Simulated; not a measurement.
Reactions of CH4AlFO (`C[O][AlH][F]`).

Program: an electronic-structure code. Geometries: PBE0-D4/def2-TZVP. ΔE: electronic, gas phase. CBS: MP2 limit from def2 TZ/QZ plus the TZ coupled-cluster correction, frozen cores. This one scheme is used for every species, atoms too. Functionals use def2-TZVPP. No spin–orbit coupling; open shells (•) take unrestricted orbitals. Spin–orbit coupling would lower the free atoms: a little for Al, C, F, O. Elements past krypton have def2 core potentials. For Br, Ge, In outer-core shells are correlated without core-valence functions, so the limit isn't a true one: a few kJ/mol of doubt a bond, and 10 to 20 or more in all where bonds break to atoms. Scalar relativity is left out up to krypton. One conformer a species, not always the lowest.

| reaction | ωB97M-V (kJ/mol) | r2SCAN-D4 (kJ/mol) |
| --- | --- | --- |
| `C[O][AlH][F]` + HCl → `C[O][AlH][Cl]` + H–F | 21 | 20 |
| `C[O][AlH][F]` + `C#[C][InH][Cl]` → `C#[C][AlH][F]` + `C[O][InH][Cl]` | 76 | 68 |
| `C[O][AlH][F]` → Al• + C• + F• + 4 H• + O• | 3009 | 3010 |
| `C[O][AlH][F]` + `[Cl][GeH2][Br]` → `C[O][Al]([F])[Br]` + `[Cl][GeH3]` | -70 | -74 |
| `C[O][AlH][F]` + `Cl[SiH2][SiH2][GeH3]` → `[F][AlH][GeH3]` + `CO[SiH2][SiH2]Cl` | 57 | 61 |
| `C[O][AlH][F]` + `NCBO` → `O[BH][AlH][F]` + `COCN` | 238 | 239 |
| `C[O][AlH][F]` + `COB(N)S` → `C[O][AlH][O]C` + `NB(F)S` | 34 | 33 |
| `C[O][AlH][F]` → `[F][AlH2]` + `C=O` | 247 | 255 |
| `C[O][AlH][F]` + `OC1=NC1` → `C[O][Al]([OH])[F]` + `C1=NC1` | -155 | -152 |
| `C[O][AlH][F]` + `N[Si](O)(O)F` → `C[O][AlH][NH2]` + `O[Si](O)(F)F` | 19 | 16 |

Task: Give the CCSD(T)/CBS values in the same order. (An estimate is asked.)

Result: Computed: 18, 70, 3019, -76, 57, 237, 39, 248, -169, 19 kJ/mol.

Largest T1 diagnostic: 0.018, for Al•.

Wall times of runs on species here (2 to 12 atoms): PBE0-D4/def2-TZVPP single point (27 runs), 0.15 to 5.5 s each; B97M-V/def2-TZVPP single point (23 runs), 0.45 to 17 s each; PBE0-D4/def2-TZVP relaxation (27 runs), 0.65 s to 2 min each; PBE0-D4/def2-TZVP vibrational analysis (22 runs), 1.2 s to 4 min each. They ran on 2 to 4 threads of various AMD EPYC, Arm Neoverse and Intel Xeon processors (where recorded). Some hosts were shared, so the times are rough. The program was a development build.
